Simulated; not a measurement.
Input:

Input:
```yaml
crystal:
  periodic: [false, false, false]
  atoms:
    - {symbol: N, position_ang: [-0.00000000, -0.00000000, -1.26217169]}
    - {symbol: C, position_ang: [-0.00000000, -0.00000000, -0.04055002]}
    - {symbol: O, position_ang: [0.00000000, 0.00000000, 1.13481274]}
basis:
  gaussian:
    orbitals: def2-TZVPD
hamiltonian:
  xc: {name: B3LYP}
magnetization: {spin_polarized: true, initial_magnetization: 1}
output: {forces: true}
```

Problem. What final total energy does it print?

Solution. -168.07524 Eh (B3LYP/def2-TZVPD). The basis has 114 functions.

It need not be the lowest isomer of its formula.
